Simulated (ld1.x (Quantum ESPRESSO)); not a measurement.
Results of a calculation; reference values are marked as such.
Hardness and transferability of assorted potentials

Generated with ld1.x 7.5 (TM, RRKJ, ultrasoft, PAW), atompaw 4.2 or ONCVPSP 4.0.1. The cutoff is in Ry: for ld1.x and atompaw files where the sum of valence levels is converged to 10 mRy in a Bessel basis, for ONCV files where the hardest occupied wave has 1 mHa per electron of residual kinetic energy. The error is the largest all-electron minus pseudo excitation energy over each file’s own four to seven test configurations (ionisations up to +4, promotions, holes and added fractions of an electron), all of which were solved. The labels leave out finer settings (local radius, basis sizes, second energies), which also bear on the numbers. Spin-polarised tests are not counted. The rows are a selection from randomly drawn settings: files with unsolved tests, undetermined cutoffs or missed reference levels are left out.

A true bound ghost makes a file unfit for plane-wave use even where its test errors are small: the radial tests pick states by their node count and pass the ghost by.

```tsv
element	potential	cutoff (Ry)	largest error (meV)	bound ghosts
Be	PAW, BLYP, scalar-relativistic, rc 0.75/3.20/3.00 (spd), local smoothed, core correction no, reference 1s2 2s2 2p0	140	-156	none
Ti	RRKJ, PBE, fully relativistic, rc 2.95/3.62/2.35 (spd), local s, core correction yes, reference 3d2 4s2 4p0	30	-204	none
W	ultrasoft, LDA (PZ), scalar-relativistic, rc 2.75/2.75/1.60 (spd), local smoothed, core correction yes, reference 5d4 6s1 6p1	35	-200	s, p
Pt	TM semilocal, LDA (PZ), scalar-relativistic, rc 2.25/1.20/1.75 (spd), local p, core correction yes, reference 5p6 5d7 6s0 6p0	120	+72	none
Au	TM, PBEsol, scalar-relativistic, rc 1.85/2.75/1.30 (spd), local p, core correction yes, reference 5d10 6s1 6p0	70	-672	none
Rn	TM semilocal, BLYP, scalar-relativistic, rc 1.35/2.05 (sp), local s, core correction no, reference 6s2 6p6	90	+235	none
```

Task: Fill in the row for Ag: PAW, PBE, scalar-relativistic, rc 2.35/1.55/1.25 (spd), local smoothed, core correction yes, reference 4p6 4d10 5s0 5p0.

Result: cutoff 70 Ry, largest error -55 meV, bound ghosts: none.

Task: Fill in the row for Pb: TM, revPBE, non-relativistic, rc 2.05/2.95/2.90 (spd), local s, core correction yes, reference 6s2 6p2.

Result: cutoff 18 Ry, largest error -344 meV, bound ghosts: none.

Cost: 8 timed runs behind this needed 1.3 to 7.2 s of wall time each (median 2.1 s), on one thread (processor not recorded).
